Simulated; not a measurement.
Input (wB97X-V/def2-TZVPD):

Input:
```yaml
crystal:
  periodic: [false, false, false]
  atoms:
    - {symbol: Te, position_ang: [-0.02127922, 0.09549355, -1.39893027]}
    - {symbol: Te, position_ang: [0.01114215, -0.06379250, 1.36869607]}
    - {symbol: H, position_ang: [0.52712718, -1.64845433, 1.57217851]}
basis:
  gaussian:
    orbitals: def2-TZVPD
hamiltonian:
  xc: {name: wB97X-V}
total_charge: -1
output: {forces: true}
```

End of the output:

```
integrals: 0.07 GiB planned
999 factors; their error is unknown
integrals: 0.11 GiB planned
260 factors; integrals over basis functions are off by at most 1.6e-4 eV
mean field: 0.64 GiB planned
mean field evaluation 1: about -14603.0043 eV, gradient 2.2e1 eV
mean field evaluation 2: about -14603.4931 eV, gradient 2.2e1 eV
mean field evaluation 4: about -14604.2721 eV, gradient 6.4e-1 eV
mean field evaluation 8: about -14604.4905 eV, gradient 4.4e-1 eV
mean field evaluation 16: about -14604.4907 eV, gradient 1.0e-3 eV
mean field -14604.49072380 eV, -536.7051348202 hartree, gradient 5.8e-5 eV, S^2 0.000000; 0 other end points of the search recorded, 0 dependent functions left out
the calculation of the forces begins
reference -14604.49072114 eV, -536.7051347224 hartree; 25, 25 occupied and 102, 102 virtual orbitals, 999 factors
Total energy: -14604.49072114 eV, -536.7051347224 hartree
Atom 0 at    -0.021279     0.095494    -1.398930 Å, force     0.012435    -0.048234     0.468296 eV/Å
Atom 1 at     0.011142    -0.063793     1.368696 Å, force     0.076008    -0.224194    -0.396134 eV/Å
Atom 2 at     0.527127    -1.648454     1.572179 Å, force    -0.088443     0.272429    -0.072161 eV/Å
Dipole moment:     0.010292    -0.042488     0.506048 e Å
```

It need not be the lowest isomer of its formula. Whether it binds its extra electron was not tested at this geometry.
